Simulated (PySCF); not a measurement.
Ground-state electric properties of a mixed set of molecules.

All values: PBE0/pcSseg-1 (PySCF) at GFN2-xTB geometries, gas phase, one conformer each.

**Question.** Rank by dipole moment, highest first.
A. `[CH2:1]=[CH:2][CH2:3][C:4]1=[C:5]([CH2:6][F:7])[CH2:8]1` with C1–C2–C3–C4 120°, C2–C3–C4–C5 -4°, C4–C5–C6–F7 116°
B. `[CH3:1][CH2:2][C:3]#[C:4]/[CH:5]=[CH:6]/[CH2:7][F:8]` with C5–C6–C7–F8 0°
C. `[CH2:1]=[CH:2][C@@H:3]1[CH:4]=[C:5]([CH3:6])[C@@H:7]1[F:8]` with C1–C2–C3–C4 -131°

**Answer.** A (2.28 D), B (2.11 D), C (1.85 D).

**Question.** Rank by the highest Hirshfeld charge on any atom, lowest value first.
A. `C=C[C@](C)(F)C#CC`
B. `CCC#C/C=C/CF`
C. `C#C[C@@H]1[C@H](C)C[C@@H]1F`

**Answer.** B (+0.055 e), C (+0.091 e), A (+0.116 e).

**Question.** Rank by HOMO energy, highest first.
A. `CCC#C/C=C/CF`
B. `C=CCC1=C(CF)C1`
C. `C=C[C@@H]1C=C(C)[C@@H]1F`
D. `C=C[C@](C)(F)C#CC`
E. `C#C[C@@H]1[C@H](C)C[C@@H]1F`

**Answer.** A (-6.63 eV), B (-7.08 eV), C (-7.25 eV), D (-7.45 eV), E (-7.65 eV).

All values together:

| SMILES | formula | μ (D) | HOMO (eV) | LUMO (eV) | lowest IAO charge (e) | highest IAO charge (e) | lowest Hirshfeld charge (e) | highest Hirshfeld charge (e) |
| --- | --- | --- | --- | --- | --- | --- | --- | --- |
| CCC#C/C=C/CF | C7H9F | 2.11 | -6.63 | -0.60 | -0.409 (C) | +0.176 (H) | -0.111 (C/F) | +0.055 (H) |
| C=C[C@](C)(F)C#CC | C7H9F | 2.17 | -7.45 | 0.13 | -0.437 (C) | +0.308 (C) | -0.124 (C) | +0.116 (C) |
| C=C[C@@H]1C=C(C)[C@@H]1F | C7H9F | 1.85 | -7.25 | -0.15 | -0.441 (C) | +0.172 (C) | -0.117 (C/F) | +0.059 (C) |
| C=CCC1=C(CF)C1 | C7H9F | 2.28 | -7.08 | -0.07 | -0.328 (F) | +0.168 (H) | -0.131 (F) | +0.058 (H) |
| C#C[C@@H]1[C@H](C)C[C@@H]1F | C7H9F | 2.13 | -7.65 | 0.73 | -0.421 (C) | +0.200 (H) | -0.121 (C) | +0.091 (H) |

Conformers: `[CH3:1][CH2:2][C:3]#[C:4]/[CH:5]=[CH:6]/[CH2:7][F:8]` with C5–C6–C7–F8 0°; `[CH2:1]=[CH:2][C@:3]([CH3:4])([F:5])[C:6]#[C:7][CH3:8]` with C1–C2–C3–C4 117°; `[CH2:1]=[CH:2][C@@H:3]1[CH:4]=[C:5]([CH3:6])[C@@H:7]1[F:8]` with C1–C2–C3–C4 -131°; `[CH2:1]=[CH:2][CH2:3][C:4]1=[C:5]([CH2:6][F:7])[CH2:8]1` with C1–C2–C3–C4 120°, C2–C3–C4–C5 -4°, C4–C5–C6–F7 116°; `[CH:1]#[C:2][C@@H:3]1[C@H:4]([CH3:5])[CH2:6][C@@H:7]1[F:8]` with C2–C3–C4–C5 18°, C3–C4–C6–C7 -14°, C4–C6–C7–F8 133°, C2–C3–C7–C6 103°.

Time and hardware: 5 timed runs behind this (PBE0/pcSseg-1 NMR shielding; inputs of 17 atoms) took 27 to 63 s of wall time each (median 57 s), on one thread of various Arm Neoverse processors. The hosts were shared, so the times are rough.
